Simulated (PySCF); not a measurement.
Screening by computed properties: pick the candidate that meets the target.

All species are isolated and taken at one optimised geometry, non-relativistic unless stated. Electronic properties by PySCF.

Dipoles, sizes and rotational constants follow the conformer. The torsions of the flexible species, by atom-mapped SMILES:
- `[CH2:1]=[CH:2][O:3][SiH2:4][NH2:5]`: C1–C2–O3–Si4 2°, C2–O3–Si4–N5 -58°, H–N5–Si4–O3 -178°, H–N5–Si4–O3 -40°
- `[CH2:1]=[CH:2][P:3]1[CH:4]=[CH:5][CH2:6][CH:7]=[CH:8]1`: C1–C2–P3–C4 -146°
- `[CH2:1]=[CH:2][c:3]1[cH:4][pH:5][c:6]([CH3:7])[cH:8]1`: C1–C2–C3–C4 -178°
- `[CH3:1][CH2:2][c:3]1[cH:4][cH:5][cH:6][cH:7][p:8]1`: C1–C2–C3–C4 86°
- `[CH2:1]=[CH:2][PH:3][CH3:4]`: C1–C2–P3–C4 121°
- `[CH2:1]=[CH:2][CH:3]1[CH:4]=[CH:5][PH:6][CH:7]=[CH:8]1`: C1–C2–C3–C4 -120°

(1) Wanted: HOMO–LUMO gap between 7.5 eV and 8.1 eV (CAM-B3LYP/def2-SVPD) and electronic spatial extent ⟨r²⟩ about the centre of nuclear charge above 1000 bohr² (CAM-B3LYP/def2-SVPD), at GFN2-xTB geometries. Which candidate meets both?
A. `O([SiH2]N)C=C`
B. `C=Cc1c[pH]c(C)c1`
C. `C(=C)C1C=CPC=C1`
D. `C=CPC`
E. `C=CP1C=CCC=C1`
F. `CCC1=CC=CC=P1`
G. `CC(C)=P`

(2) Wanted: smallest rotational constant below 1.1 GHz (GFN2-xTB) and lowest singlet excitation below 4.7 eV (TDDFT CAM-B3LYP/def2-SVPD), at GFN2-xTB geometries. Which candidate meets both?
A. `C=CC1C=CPC=C1`
B. `CC(C)=P`
C. `C=Cc1c[pH]c(C)c1`
D. `C=CO[SiH2]N`
E. `C=CP1C=CCC=C1`

(3) Wanted: dipole moment above 1.3 D (CAM-B3LYP/def2-SVPD) and lowest triplet excitation (Tamm–Dancoff) below 3.4 eV (TDA CAM-B3LYP/def2-SVPD), at GFN2-xTB geometries. Which candidate meets both?
A. `[SiH3]c1nncn1[SiH3]`
B. `CC(C)=P`
C. `C1=CCC=CP1C=C`
D. `C=CO[SiH2]N`

(4) Wanted: static isotropic polarisability between 80 au and 100 au (CAM-B3LYP/def2-SVPD) and HOMO energy below -8.2 eV (CAM-B3LYP/def2-SVPD), at GFN2-xTB geometries. Which candidate meets both?
A. `C=CP1C=CCC=C1`
B. `[SiH3]C1=NN=CN1[SiH3]`
C. `O([SiH2]N)C=C`
D. `C=CC1C=CPC=C1`
E. `CC(C)=P`

## Answers

(1) F. Computed values:
```
         species  HOMO–LUMO gap  electronic spatial extent ⟨r²⟩ about the centre of nuclear charge
C=Cc1c[pH]c(C)c1        7.26 eV                                                         1294 bohr²
   CCC1=CC=CC=P1        7.69 eV                                                         1165 bohr²
         CC(C)=P        7.96 eV                                                          429 bohr²
   C=CP1C=CCC=C1        8.23 eV                                                         1192 bohr²
 C(=C)C1C=CPC=C1        8.62 eV                                                         1115 bohr²
           C=CPC        8.80 eV                                                          452 bohr²
   O([SiH2]N)C=C        9.34 eV                                                          587 bohr²
```

(2) C. Computed values:
```csv
species,smallest rotational constant,lowest singlet excitation
C=Cc1c[pH]c(C)c1,0.894 GHz,4.51 eV
C=CP1C=CCC=C1,1.035 GHz,5.12 eV
C=CC1C=CPC=C1,1.204 GHz,5.45 eV
C=CO[SiH2]N,2.251 GHz,6.57 eV
CC(C)=P,3.156 GHz,4.95 eV
```

(3) B. Computed values:
```csv
species,dipole moment,lowest triplet excitation (Tamm–Dancoff)
C1=CCC=CP1C=C,1.15 D,4.07 eV
C=CO[SiH2]N,1.40 D,4.39 eV
CC(C)=P,1.79 D,2.74 eV
[SiH3]c1nncn1[SiH3],5.46 D,4.74 eV
```

(4) B. Computed values:
```
              species  static isotropic polarisability  HOMO energy
        O([SiH2]N)C=C                          61.1 au     -8.28 eV
              CC(C)=P                          65.3 au     -8.12 eV
[SiH3]C1=NN=CN1[SiH3]                          91.4 au     -8.81 eV
        C=CC1C=CPC=C1                         104.1 au     -7.77 eV
        C=CP1C=CCC=C1                         106.0 au     -7.55 eV
```

Run times: 8 timed runs behind this (TDDFT CAM-B3LYP/def2-SVPD; inputs of 11 to 17 atoms) took 8.2 s to 2.5 min of wall time each (median 46 s), on one thread of various AMD EPYC and Arm Neoverse processors (where recorded). Some hosts were shared with other jobs, which can slow a run.
